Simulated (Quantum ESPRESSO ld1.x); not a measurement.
Values are calculated unless marked as measured or tabulated.
Pa LXXX, 12 electrons, occupied as [Ne] 3s2 (the NIST ground configuration). Level of theory: scalar-relativistic Kohn-Sham, LDA (Slater exchange, VWN5 correlation), spin-polarised, spherical densities, point nucleus (ld1.x of Quantum ESPRESSO 7.5).

Normalised radial functions P(r) = r R(r), r in bohr:

r             2p       3s
0.001598  0.0816   0.7955
0.002201  0.1357   0.9403
0.003031  0.2249   1.0780
0.004174  0.3695   1.1806
0.005748  0.5992   1.2028
0.007916  0.9518   1.0806
0.01081   1.4508   0.7529
0.01489   2.1387   0.1538
0.02051   2.9584  -0.6714
0.02824   3.7426  -1.4963
0.0389    4.1829  -1.8570
0.05356   3.9414  -1.2167
0.07377   2.9376   0.5153
0.1016    1.5864   2.4297
0.1399    0.5501   3.0423
0.1927    0.1036   1.9965
0.2632    0.0091   0.6883
0.3625    0.0002   0.0998

2p: eigenvalue -24995 eV, 0 radial nodes, <r> = 0.0533 bohr, 90 % of the charge inside 0.0869 bohr. 3s: eigenvalue -11638.3 eV, 2 radial nodes at r = 0.0159, 0.0680 bohr, <r> = 0.139 bohr, 90 % of the charge inside 0.203 bohr.

The run behind this needed 0.62 s of wall time on one thread (processor not recorded).
